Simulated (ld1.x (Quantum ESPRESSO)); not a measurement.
How hard is this lead TM potential?

ld1.x (Quantum ESPRESSO) 7.5 input, shortened:

```
&input
   title='Pb', zed=82., rel=1, dft='PBE', iswitch=3,
   config='[Xe] 4f14 5d10 6s2 6p0.5 6d-2'
 /
 &inputp
   pseudotype=2, tm=.true., lloc=-2, rcloc=2.00,
   nlcc=.false.
 /
3
6S  1  0   2.00   0.00  2.05  2.05  0.0
6P  2  1   0.50   0.00  2.35  2.35  0.0
6D  3  2  -2.00   0.05  1.95  1.95  0.0
 &test
   configts(1)='6s2 6p0.5'
 /
```

The pseudo-atom Hamiltonian at the reference potential is diagonalised in spherical Bessel functions j_l(qr) that vanish at 20 bohr, with q² up to the cutoff. All-electron valence levels (Ry): 6s -1.7075, 6p -0.9863.

Q: How do the lowest levels (Ry) of each channel move with the cutoff, and are there ghosts?

A:

| cutoff (Ry) | s #1 | s #2 | p #1 | d #1 | d #2 | f #1 | Σ f·Δε (mRy) |
| --- | --- | --- | --- | --- | --- | --- | --- |
| 8 | -1.6812 | -0.4941 | -0.9787 | -0.7419 | -0.2501 | -0.1746 | 56.3 |
| 10 | -1.6948 | -0.4963 | -0.9832 | -0.7674 | -0.2550 | -0.1748 | 26.9 |
| 15 | -1.6981 | -0.4968 | -0.9856 | -0.7812 | -0.2577 | -0.1749 | 19.0 |
| 18 | -1.7003 | -0.4975 | -0.9857 | -0.7814 | -0.2578 | -0.1749 | 14.7 |
| 25 | -1.7052 | -0.4989 | -0.9862 | -0.7847 | -0.2582 | -0.1749 | 4.5 |
| 30 | -1.7069 | -0.4993 | -0.9862 | -0.7900 | -0.2589 | -0.1749 | 1.3 |
| 40 | -1.7071 | -0.4994 | -0.9862 | -0.8050 | -0.2610 | -0.1749 | 0.7 |
| 45 | -1.7072 | -0.4994 | -0.9863 | -0.8121 | -0.2619 | -0.1749 | 0.5 |
| 400 | -1.7075 | -0.4995 | -0.9863 | -3.8020 | -0.3919 | -0.1749 | 0.0 |

Result: ghost state, extra bound levels that the all-electron valence spectrum of the same l lacks: d at -51.7 eV (a true bound ghost makes a file unfit for plane-wave use); 10 mRy is reached at 21 Ry and 1 mRy at 35 Ry.

Its largest configuration-test error is +408 meV.

The run behind this took 3.6 s on one thread (processor not recorded).
